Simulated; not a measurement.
```yaml
crystal:
  periodic: [false, false, false]
  atoms:
    - {symbol: C, position_ang: [-5.586106, -0.199064, 1.323744]}
    - {symbol: C, position_ang: [-4.094205, -0.275509, 1.551770]}
    - {symbol: C, position_ang: [-3.174293, 0.087810, 0.458986]}
    - {symbol: C, position_ang: [-1.734539, 0.153087, 0.796817]}
    - {symbol: C, position_ang: [-0.819369, 0.440963, -0.553921]}
    - {symbol: C, position_ang: [0.607126, 0.384375, -0.271105]}
    - {symbol: C, position_ang: [1.522730, 0.737427, -1.529309]}
    - {symbol: C, position_ang: [3.040512, 0.857340, -1.220091]}
    - {symbol: C, position_ang: [3.514885, -0.494151, -0.615320]}
    - {symbol: C, position_ang: [4.987401, -0.384086, -0.593700]}
    - {symbol: S, position_ang: [5.835028, -2.295136, 0.010752]}
    - {symbol: Au, position_ang: [4.921644, -2.653397, 1.709215]}
    - {symbol: H, position_ang: [-6.304173, -0.317325, 2.105161]}
    - {symbol: H, position_ang: [-5.981687, 0.814243, 1.087570]}
    - {symbol: H, position_ang: [-5.955706, -0.680885, 0.415170]}
    - {symbol: H, position_ang: [-3.919172, 0.353151, 2.522995]}
    - {symbol: H, position_ang: [-3.907124, -1.183022, 1.925668]}
    - {symbol: H, position_ang: [-3.312954, -0.609903, -0.528640]}
    - {symbol: H, position_ang: [-3.519617, 1.266080, -0.030829]}
    - {symbol: H, position_ang: [-1.318928, 0.864214, 1.506528]}
    - {symbol: H, position_ang: [-1.623251, -0.894552, 0.956956]}
    - {symbol: H, position_ang: [-1.124396, 1.586362, -0.742869]}
    - {symbol: H, position_ang: [-1.045847, -0.157241, -1.491567]}
    - {symbol: H, position_ang: [0.767378, -0.674039, 0.191366]}
    - {symbol: H, position_ang: [0.878532, 1.065071, 0.522243]}
    - {symbol: H, position_ang: [1.108810, 1.888520, -1.709183]}
    - {symbol: H, position_ang: [1.321343, 0.200773, -2.230892]}
    - {symbol: H, position_ang: [3.169461, 1.562912, -0.425506]}
    - {symbol: H, position_ang: [3.458782, 1.156487, -2.118391]}
    - {symbol: H, position_ang: [3.077843, -0.950184, 0.030057]}
    - {symbol: H, position_ang: [3.420724, -1.238271, -1.568015]}
    - {symbol: H, position_ang: [5.767336, -0.387954, -1.477735]}
    - {symbol: H, position_ang: [5.336880, 0.263641, 0.381899]}
basis:
  gaussian: {orbitals: def2-SVPD, nuclear_model: gaussian}
magnetization: {spin_polarized: true, initial_magnetization: 2}
hamiltonian: {xc: {name: wB97M-V}}
scf: {omitted_lower_state_checks: [starts]}
```

```sh
$ dft run in.yaml --threads 4 --pin off --events-out ev --progress --plain --max-ram 6963MiB
```

Q: Does this run fit into the memory that it is given?

A: No. It has 430 basis functions, and the program plans for 10 GiB where 7 GiB are given.

The calculation behind this (33 atoms in its input) lasted 14 s of wall time on 4 threads of Arm Neoverse V2. The host was shared, so the time is rough. The program was a development build.
